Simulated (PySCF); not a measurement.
One molecule, one basis, several functionals.

Compound: C₃H₅AlS.
Bonds: C1–C2 (triple), C2–C3, C3–S4, S4–Al5. Hydrogens: H6 on C1; H7, H8 on C3; H9, H10 on Al5.

Torsions of this conformer, `[CH:1]#[C:2][CH2:3][S:4][AlH2:5]`: C2–C3–S4–Al5 1°.

PySCF, pcSseg-2 basis, density fitting, gas phase, PBE0-D3(BJ)/def2-SVP geometry. One functional is left out:

```
functional  exact exchange (%)  HOMO energy (eV)  LUMO energy (eV)  dipole moment (D)
     B97-D                   0             -5.52             -2.22              3.238
      BLYP                   0             -5.39             -2.18              3.189
      BP86                   0             -5.65             -2.40              3.223
       LDA                   0             -5.64             -2.56              3.178
      OPBE                   0             -5.56             -2.21              3.234
       PBE                   0             -5.55             -2.33              3.206
     B3LYP                  20             -6.49             -1.62              3.294
      PBE0                  25             -6.72             -1.43              3.341
  mPW1PW91                  25             -6.75             -1.43              3.339
 BHandHLYP                  50             -7.77             -0.45              3.427
```

**Question.** Predict the row of B97-2 (21 % exact exchange) by straight lines through the other rows, and check it.

**Answer.** 
```csv
property,line,computed,computed − line,"B3LYP (20 %), for comparison"
HOMO energy (eV),-6.51,-6.49,+0.02,-6.49
LUMO energy (eV),-1.55,-1.45,+0.10,-1.62
dipole moment (D),3.307,3.333,+0.026,3.294
```

**Question.** Which of these properties follows the share of exact exchange most closely, and which least?

**Answer.** Most closely the HOMO energy, least the dipole moment; the correlations over the tabulated rows are HOMO energy -0.995, LUMO energy 0.985, dipole moment 0.968. The HOMO energy moves by -0.452 eV for every 10 %. Functionals with the same share still differ in their other parts: at 0 % BLYP and BP86 differ by 0.26 eV in it.

Timing: 11 timed runs behind this (inputs of 10 atoms) took 20 to 42 s of wall time each (median 34 s), on one thread of AMD EPYC 7R43. For example: BHandHLYP/pcSseg-2 NMR shielding, 20 s; B97-2/pcSseg-2 NMR shielding, 21 s; PBE0/pcSseg-2 NMR shielding, 21 s; LDA/pcSseg-2 NMR shielding, 35 s; B97-D/pcSseg-2 NMR shielding, 36 s; PBE/pcSseg-2 NMR shielding, 42 s. Each time covers all that its run computed. The hosts were shared, so the times are rough.
